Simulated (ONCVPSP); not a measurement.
## Building the ONCV potential for selenium (LDA (Perdew-Zunger), scalar-relativistic).

The input file (ONCVPSP 4.0.1):

```
# ATOM AND REFERENCE CONFIGURATION
# atsym  z   nc   nv     iexc    psfile
  Se 34.00    5    3        3      upf
#
#   n    l    f
    1    0    2.00
    2    0    2.00
    2    1    6.00
    3    0    2.00
    3    1    6.00
    3    2   10.00
    4    0    1.00
    4    1    5.00
#
# PSEUDOPOTENTIAL AND OPTIMIZATION
# lmax
    2
#
#   l,   rc,      ep,       ncon, nbas, qcut
    0    1.10    0.00    5    8    6.10
    1    1.40    0.00    4    7    6.60
    2    0.70    0.00    3    7   23.00
#
# LOCAL POTENTIAL
# lloc, lpopt,  rc(5),   dvloc0
    4    5    0.55    0.00
#
# VANDERBILT-KLEINMAN-BYLANDER PROJECTORs
# l, nproj, debl
    0    3    3.20
    1    2    1.10
    2    2    2.40
#
# MODEL CORE CHARGE
# icmod, fcfact, rcfact
    0    0.00    0.00
#
# LOG DERIVATIVE ANALYSIS
# epsh1, epsh2, depsh
   -4.00    5.00    0.02
#
# OUTPUT GRID
# rlmax, drl
    6.00    0.01
#
# TEST CONFIGURATIONS
# ncnf
    4
# nvcnf
#   n    l    f
    3
    3    2   10.00
    4    0    2.00
    4    1    4.00
#
    3
    3    2   10.00
    4    0    2.00
    4    1    3.00
#
    3
    3    2   10.00
    4    0    2.00
    4    1    2.00
#
    3
    3    2   10.00
    4    0    2.00
    4    1    3.50
#
```

Command:

```bash
oncvpsp.x < Se.dat > Se.out
```

The program printed (shortened: citation, most of the input echo, consistency checks and plot data are left out):

```
ONCVPSP  (Optimized Norm-Conservinng Vanderbilt PSeudopotential)
scalar-relativistic version 4.0.1

#   n    l    f        energy (Ha)
    1    0    2.00    -4.5882662E+02
    2    0    2.00    -5.9030667E+01
    2    1    6.00    -5.1982295E+01
    3    0    2.00    -7.8744701E+00
    3    1    6.00    -5.6705601E+00
    3    2   10.00    -2.0195825E+00
    4    0    1.00    -6.7318345E-01
    4    1    5.00    -2.6708247E-01

Reference configufation results
  iterations    22
  all-electron total energy (Ha)   -2.42638519D+03

Begin loop to  construct optimized pseudo wave functions
and semi-local pseudopoentials for all angular momenta

   Wellstate for l =  0  n =  6
     eigenvalue =   2.5268
     asymptotic potential =   3.0268
     half-point radius =  3.2378

   Wellstate for l =  0  n =  7
     eigenvalue =   5.7268
     asymptotic potential =   6.2268
     half-point radius =  2.9458

Calculating optimized projector #   1

 for l=   0

    Fraction of norm inside rc  0.121378
    Optimizing pswf for qcut=   6.10 a_B^-1,  ecut=  18.58 Ha

optimize: ERROR ps0norm > uunorm, code will stop
```

The run stopped because the continuity conditions at rc already need more norm inside rc than the all-electron wave has, so norm conservation cannot be met.

The run took about 0.28 s on one core of a shared server CPU.
